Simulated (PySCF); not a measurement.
A PySCF script (with the pyscf-properties extension) for the NMR shieldings of 1,1,1,3,3,3-hexafluoro-2-propanol (FC(C(O)C(F)(F)F)(F)F, C3H2F6O), on a GFN2-xTB geometry:

```python
import basis_set_exchange as bse
import numpy as np
from pyscf import gto, dft
from pyscf.prop import nmr

atoms = """
O    -0.398492    1.473284   -0.624531
C    -0.078134    0.433557    0.234409
C    -1.011582   -0.782923    0.039334
F    -0.906817   -1.653407    1.043079
F    -2.284541   -0.351778    0.025917
F    -0.808122   -1.437760   -1.096473
C     1.387848    0.052576   -0.051873
F     1.751203   -1.023895    0.653490
F     1.609859   -0.211264   -1.331621
F     2.201545    1.044794    0.306174
H    -1.323384    1.738595   -0.524315
H    -0.138186    0.717535    1.300384
"""
names = dict.fromkeys(["O", "C", "F", "H"], "pcSseg-1")
basis = {el: gto.basis.parse(bse.get_basis(n, elements=[el], fmt="nwchem")) for el, n in names.items()}
mol = gto.M(atom=atoms, basis=basis, charge=0, verbose=0)
mf = dft.RKS(mol, xc="PBE0")
mf.grids.level = 2
mf.grids.alignment = dft.numint.BLKSIZE   # the property module wants whole blocks of grid points
mf.conv_tol = 1e-9
mf.kernel()

calc = nmr.RKS(mf)   # GIAO
C = mf.mo_coeff
Co = C[:, mf.mo_occ > 0]
resp = mf.gen_response(singlet=True, hermi=2)
def vind(x):   # induced exchange potential for any number of trial vectors
    d = np.einsum("pi,xij,qj->xpq", C, 2 * x.reshape(-1, C.shape[1], Co.shape[1]), Co, optimize=True)
    return np.einsum("xpq,pi,qj->xij", resp(d - d.transpose(0, 2, 1)), C, Co, optimize=True).ravel()
mo1, _ = nmr.rhf.solve_mo1(calc, with_cphf=vind)
sigma = calc.kernel(mo1)
for i, s in enumerate(sigma):   # ppm
    print("%2d %-2s %9.2f" % (i, mol.atom_pure_symbol(i), np.trace(s) / 3))
```

Problem. What are the results?

Solution. 
```
 0 O     308.59
 1 C     109.77
 2 C      55.85
 3 F     256.31
 4 F     264.42
 5 F     269.55
 6 C      56.76
 7 F     258.59
 8 F     267.09
 9 F     254.39
10 H      29.60
11 H      27.17
```

These numbers come from an equivalent density-fitted implementation of the same equations, which agrees with the script to about 0.01 ppm for H and up to a few tenths of a ppm for heavy atoms, so last digits may differ.

Problem. Turn these shieldings into chemical shifts. Scale: $^{17}$O (σ = 336.08 ppm) vs H2O; $^{13}$C (σ = 186.93 ppm) and $^{1}$H (σ = 31.72 ppm) against TMS; $^{19}$F (σ = 170.95 ppm) against CFCl3 (reference shieldings calculated alike).

Solution. Averaging equivalent atoms: O 0: 27.5; C 2/6: 130.6; C 1: 77.2; F 3/4/5/7/8/9: -90.8; H 11: 4.55; H 10: 2.11 ppm. Unscaled 19F shifts against computed CFCl3 carry errors that often reach 10 to 50 ppm. Experimental scales use liquid or dissolved standards, which lie at an offset from isolated H2O (liquid H2O: subtract about 36 ppm).

Size and cost of the density-fitted run: 180 basis functions, 54 s wall time on 1 thread of an x86-64 server CPU, shared host.
